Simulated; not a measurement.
The cluster In₃N₄⁻. The state is a singlet with charge -1. Geometry B3LYP-D4/def2-SVPD.

Cartesian coordinates in Å:
```
In -2.4709 -0.2368 -0.9665
In 2.0971 -0.3500 -1.6048
In 0.3739 0.5850 2.5717
N -1.0454 0.1748 0.7998
N 0.0000 0.0005 -0.0001
N 1.2316 0.1182 0.4818
N -0.1863 -0.2916 -1.2819
```

In the def2 sets In takes a core potential; there is no spin–orbit coupling. HSE06 is defined as in plane-wave codes, on full-range PBE exchange. Another isomer (singlet) lies 0.90 eV lower at PBE0-D4/def2-TZVPD; other spin states weren't run for this one.

(1) Estimate the orbital energies around the gap (eV) with PBE-D4/def2-TZVPD, r2SCAN-D4/def2-TZVPD, PBE0-D4/def2-TZVPD, HSE06-D4/def2-TZVPD, CAM-B3LYP-D4/def2-TZVPD.

Results:

(1) 
| orbital | PBE-D4/def2-TZVPD | r2SCAN-D4/def2-TZVPD | PBE0-D4/def2-TZVPD | HSE06-D4/def2-TZVPD | CAM-B3LYP-D4/def2-TZVPD |
| --- | --- | --- | --- | --- | --- |
| HOMO−5 | -2.55 | -2.75 | -3.38 | -2.98 | -4.60 |
| HOMO−4 | -1.07 | -1.22 | -2.03 | -1.65 | -3.18 |
| HOMO−3 | -1.07 | -1.22 | -2.03 | -1.65 | -3.18 |
| HOMO−2 | -0.81 | -0.98 | -1.84 | -1.46 | -3.01 |
| HOMO−1 | -0.80 | -0.97 | -1.62 | -1.25 | -2.71 |
| HOMO | -0.80 | -0.97 | -1.62 | -1.25 | -2.71 |
| LUMO | 1.12 | 1.27 | 1.75 | 1.41 | 2.50 |
| LUMO+1 | 1.86 | 2.05 | 2.45 | 2.11 | 3.13 |
| LUMO+2 | 1.86 | 2.05 | 2.45 | 2.11 | 3.13 |
| LUMO+3 | 2.20 | 2.56 | 2.68 | 2.38 | 3.17 |
| LUMO+4 | 2.20 | 2.56 | 2.68 | 2.38 | 3.17 |
| LUMO+5 | 2.53 | 3.21 | 2.96 | 2.68 | 3.41 |

Time and hardware: 5 timed runs behind this (inputs of 7 atoms) took 3.4 to 7.5 s of wall time each (median 6.5 s), on 4 threads of Intel Xeon 6975P-C. For example: PBE-D4/def2-TZVPD single point, 3.4 s; r2SCAN-D4/def2-TZVPD single point, 5 s; CAM-B3LYP-D4/def2-TZVPD single point, 7.5 s; PBE0-D4/def2-TZVPD single point, 7.5 s. This isn't a like-for-like benchmark. The hosts were shared, and the program was a development build.
